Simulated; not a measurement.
Consider the ligand exchange at the Si–C bond: `O=C([SiH3])O[SiH3]` + `N#CO` → `N#CO[SiH3]` + `O=CO[SiH3]`.

Calculated with an electronic-structure code (gas phase, PBE0-D4/def2-TZVP geometries, no zero-point term in ΔE). CBS: MP2 limit from def2 TZ/QZ plus the TZ coupled-cluster correction, frozen cores. This one scheme is used for every species. DFT in def2-TZVPP. B3LYP here is the variant with VWN-RPA as its local correlation; programs differ in this. Each species was taken in one conformer, which may not be the lowest.

CCSD(T)/CBS gives -106.4 kJ/mol.

Problem. Another level gave -130.3 kJ/mol. Which?
A. HF/def2-TZVPP
B. B3LYP/def2-TZVPP
C. PBE0/def2-TZVPP
D. ωB97M-V/def2-TZVPP

Solution. A. HF/def2-TZVPP -130.3, PBE0 -99.2, B3LYP -108.5, ωB97M-V -103.8 kJ/mol.

Largest T1 diagnostic among the species: 0.016.

In def2-TZVPP, CCSD(T) changes the Hartree–Fock value by +23.9 kJ/mol (the triples alone add +4.0 kJ/mol) and MP2 changes it by +18.2 kJ/mol. From PBE to PBE0 (25 % exact exchange), in def2-TZVPP and without D4, ΔE moves by −8.0 kJ/mol. The D4 term adds +3.6 kJ/mol with B3LYP and +2.1 kJ/mol with PBE0; it sums over pairs of atoms, weighted by their polarisabilities, and B3LYP, whose exchange is more repulsive, gets the larger term.

CCSD(T)/CBS has its own doubt, a few kJ/mol and more with outer-core shells, so smaller differences from it don't rank the levels.

Wall times of runs on species here (4 to 11 atoms): PBE0-D4/def2-TZVPP single point (4 runs), 2.2 to 3.4 s each on 2 to 4 threads; PBE0-D4/def2-TZVP vibrational analysis (3 runs), 22 to 78 s each on 2 threads. They ran on various AMD EPYC and Arm Neoverse processors. The hosts were shared, and the program was a development build.
